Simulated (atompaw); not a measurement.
## What one change does to a pseudopotential (Am, PAW (atompaw))

* Element: americium (Am)
* Generator: atompaw 4.2.0.5
* Type: PAW
* Functional: LDA (PW92)
* Relativity: scalar-relativistic
* Frozen core: [Xe] 4f14 5d10
* Valence charge: 17
* Reference configuration: 5f7 6s2 6p6 6d0 7s0 7p0 (charge +2)
* Partial waves: 6s (bound): rc 2.45 bohr; 7s (bound, empty): rc 2.45 bohr; 6p (bound): rc 1.85 bohr; 7p (bound, empty): rc 2.45 bohr; 6d (bound, empty): rc 2.45 bohr; 6d channel at 2.25 Ry: rc 2.30 bohr; 5f (bound): rc 2.45 bohr; 5f channel at 0.7 Ry: rc 2.45 bohr
* Local potential: ultrasoft scheme with l = 4 at 1 Ry, radius 2.10 bohr
* Core correction: smooth core density matched at 1.80 bohr
* Augmentation charge: besselshape compensation charge, radius 2.10 bohr; PAW radius 2.45 bohr; waves and projectors: custom polynom2 7 10 vanderbiltortho

Change: local potential ultrasoft scheme with l = 4 at 1 Ry, radius 1.42 bohr.

Cutoffs: the cutoffs (Ry, on a coarse ladder) from which the occupation-weighted sum of valence levels, in a spherical-Bessel basis at the reference potential, stays within 10 and 1 mRy of its value at 400 Ry; they do not see the model core or the augmentation charge, which bear on the density cutoff.

Task: What does the change do?

Result: The potential gets neither clearly harder nor softer (40 Ry and 90 Ry → 40 Ry and 90 Ry); the bound ghosts move from d to d, p, s; the range in which the s phases agree widens (upper end -0.3 → 2.7). A state that the projectors do not describe sees the local part alone, so a deeper or shallower local part can create or remove a ghost.

| quantity | base | changed |
| --- | --- | --- |
| cutoff, loose | 40 Ry | 40 Ry |
| cutoff, tight | 90 Ry | 90 Ry |
| loose cutoff by channel (10 mRy a level) | s 10 Ry, p 12 Ry, f 21 Ry | s 30 Ry, p 12 Ry, f 21 Ry |
| bound ghosts | d | s, d, p |
| s: phases at 2.46 bohr within 0.05 rad from the reference energy up to (Ry; the scan ends near 5) | -0.3 | 2.7 |
| p: phases at 2.46 bohr within 0.05 rad from the reference energy up to (Ry; the scan ends near 5) | 0.7 | 0.7 |
| d: phases at 2.46 bohr within 0.05 rad from the reference energy up to (Ry; the scan ends near 5) | n/a | 4.8 |
| f: phases at 2.46 bohr within 0.05 rad from the reference energy up to (Ry; the scan ends near 5) | 1.6 | 1.7 |
| lowest overlap eigenvalue by channel | s 0.71, p 0.40, d 0.94, f 1.00 | s 0.70, p 0.23, d 0.95, f 1.00 |

 A true bound ghost makes a file unfit for plane-wave use even where its test errors are small: the radial tests pick states by their node count and pass the ghost by. The cutoffs see the waves, projectors and local potential, not the compensation charge or the core.

Time and hardware: two timed runs behind this needed 12 s of wall time each, on one thread (processor not recorded).
